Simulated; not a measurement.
`[SiH3][O][GeH]` + `C=C[Si](O)(O)O` → `C=C[Si](O)(O)O[SiH3]` + `[OH][GeH]`  (ligand exchange at the Si–O bond)

Calculated with an electronic-structure code (gas phase, PBE0-D4/def2-TZVP geometries, no zero-point term in ΔE). CCSD(T)/CBS is the MP2 limit (def2-TZVPP, def2-QZVPP) plus CCSD(T) − MP2 in def2-TZVPP, frozen cores. DFT in def2-TZVPP. B3LYP here is the variant with VWN-RPA as its local correlation; programs differ in this. For Ge outer-core shells are correlated without core-valence functions, which leaves a few kJ/mol of doubt a bond. Scalar relativity is left out up to krypton. One conformer a species, not always the lowest.

```tsv
level	ΔE (kcal/mol)	difference from CCSD(T)/CBS
PBE-D4	-2.8	-0.1
r2SCAN-D4	-2.9	-0.2
PBE0-D4	-2.7	0.0
B3LYP-D4	-2.9	-0.2
ωB97X-V	-2.8	-0.1
ωB97M-V	-2.6	0.1
B2PLYP	-2.4	0.3
PBE	-2.4	0.3
r2SCAN	-2.7	0.0
PBE0	-2.3	0.4
B3LYP	-2.3	0.4
HF/def2-TZVPP	-2.0	0.7
MP2/def2-TZVPP	-2.4	0.3
SCS-MP2/def2-TZVPP	-2.4	0.3
CCSD/def2-TZVPP	-2.5	0.2
CCSD(T)/def2-TZVPP	-2.6	0.1
HF/def2-QZVPP	-2.2	0.5
MP2/def2-QZVPP	-2.6	0.1
SCS-MP2/def2-QZVPP	-2.6	0.1
HF/CBS(def2)	-2.2	0.5
MP2/CBS(def2)	-2.6	0.1
CCSD/CBS(def2)	-2.6	0.1
CCSD(T)/CBS	-2.7	0
```

Largest T1 diagnostic among the species: 0.016.

CCSD(T)/CBS has its own doubt, a few kJ/mol and more with outer-core shells, so smaller differences from it don't rank the levels.

Wall times of runs on species here (4 to 12 atoms): CCSD(T)/def2-QZVPP single point, 2 s on one NVIDIA H100 GPU, with 2 threads; PBE0-D4/def2-TZVP vibrational analysis (3 runs), 14 s to 3.7 min each on 2 to 4 threads. They ran on AMD EPYC 7R13 or Arm Neoverse V1 (where recorded). Some hosts and some GPUs were shared with other jobs. The program was a development build.
